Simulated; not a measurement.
Values are calculated unless marked as measured or tabulated.
Species: the berkelium ion Bk40+. Configuration: [Kr] 4d10 4f11.

Level of theory: scalar-relativistic Kohn-Sham, r2SCAN, spin-polarised, spherical densities, finite nucleus; open shells are filled with parallel spins first (spin-orbit coupling, left out, can overturn this in heavy ions); meta-GGA in the generalised Kohn-Sham scheme; Fermi nuclear charge, rms radius 5.82 fm (estimated from 0.836 A^(1/3) + 0.57 fm) (a radial shooting solver on a logarithmic mesh with Libxc functionals).

Energy parts (eV):
part                       energy
total                  -848298.55
kinetic                1024454.81
electron-nucleus      -2082888.02
Hartree                 222670.42
exchange-correlation    -12535.76

Orbitals (lengths in bohr, moments of r in powers of bohr; r(90%) holds 90 % of the orbital's charge):
\begin{tabular}{lrrrrr}
orbital & occ. & eigenvalue (eV) & r(90%) & <1/r> & <r^2> \\ \hline
1s down & 1 & -133702.5 & 0.0235 & 135.3 & 0.0002247 \\
1s up & 1 & -133702.5 & 0.0235 & 135.3 & 0.0002247 \\
2s up & 1 & -26755.50 & 0.0827 & 31.96 & 0.003329 \\
2s down & 1 & -26755.41 & 0.0827 & 31.96 & 0.003329 \\
2p up & 3 & -22072.71 & 0.0819 & 25.87 & 0.003066 \\
2p down & 3 & -22072.58 & 0.0819 & 25.87 & 0.003066 \\
3s up & 1 & -7958.337 & 0.200 & 11.76 & 0.02123 \\
3s down & 1 & -7952.316 & 0.200 & 11.77 & 0.02121 \\
3p up & 3 & -6667.859 & 0.212 & 10.06 & 0.02322 \\
3p down & 3 & -6661.349 & 0.211 & 10.07 & 0.02319 \\
3d up & 5 & -5639.614 & 0.199 & 9.266 & 0.01941 \\
3d down & 5 & -5634.627 & 0.199 & 9.273 & 0.01937 \\
4s up & 1 & -3091.686 & 0.410 & 5.255 & 0.09335 \\
4s down & 1 & -3083.459 & 0.410 & 5.247 & 0.09351 \\
4p up & 3 & -2656.779 & 0.444 & 4.604 & 0.1082 \\
4p down & 3 & -2649.344 & 0.444 & 4.597 & 0.1084 \\
4d up & 5 & -2256.053 & 0.461 & 4.204 & 0.1135 \\
4d down & 5 & -2248.502 & 0.462 & 4.196 & 0.1138 \\
4f up & 7 & -1858.288 & 0.449 & 3.907 & 0.1015 \\
4f down & 4 & -1849.185 & 0.451 & 3.901 & 0.1020 \\
\end{tabular}

The highest occupied level is 4f down at -1849.2 eV. The electron density at the nucleus is 1.052e+07 e/bohr^3 (large components only). Spin moment in Bohr magnetons: 3.

Cost: the run behind this took 0.23 s of wall time on one thread (processor not recorded).
